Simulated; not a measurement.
As10+, 23 electrons, occupied as [Ar] 3d(3/2: 3, 5/2: 2).

Method: Dirac Kohn-Sham, relativistic LDA (MacDonald-Vosko exchange, VWN5 correlation), spin-unpolarised, spherical densities, finite nucleus; Fermi nuclear charge, rms radius 4.0968 fm; computed with a radial shooting solver on a logarithmic mesh with Libxc functionals.

Energy parts (hartree):
part                       energy
total                 -2215.24311
kinetic                2261.68504
electron-nucleus      -5132.90105
Hartree                 725.92673
exchange-correlation    -69.95382

Orbitals (lengths in bohr, moments of r in powers of bohr; r(max) is where P^2 peaks):
1s1/2: occ. 2; eigenvalue (hartree) -437.9224; r(max) 0.02984
2s1/2: occ. 2; eigenvalue (hartree) -64.04567; r(max) 0.1707
2p1/2: occ. 2; eigenvalue (hartree) -58.34950; r(max) 0.1344
2p3/2: occ. 4; eigenvalue (hartree) -57.01451; r(max) 0.1374
3s1/2: occ. 2; eigenvalue (hartree) -15.54347; r(max) 0.5093
3p1/2: occ. 2; eigenvalue (hartree) -13.59841; r(max) 0.4976
3p3/2: occ. 4; eigenvalue (hartree) -13.38097; r(max) 0.5050
3d3/2: occ. 3; eigenvalue (hartree) -10.06512; r(max) 0.4350
3d5/2: occ. 2; eigenvalue (hartree) -10.02733; r(max) 0.4370

The highest occupied level is 3d5/2 at -272.86 eV. For comparison, the ionisation energy in NIST's Atomic Spectra Database is 296 eV (theoretical). In exact Kohn-Sham theory the highest level is minus the ionisation energy, but local and semilocal functionals leave it too shallow, through self-interaction and a potential that decays too fast; potentials with the right tail come closer. The density falls to 0.001 e/bohr^3 at r = 1.69 bohr.

Beside tabulated values, note that spin-unpolarised runs miss the spin-polarisation part of the exchange energy of open shells.

The calculation behind this took 0.11 s (wall time) on one thread (processor not recorded).
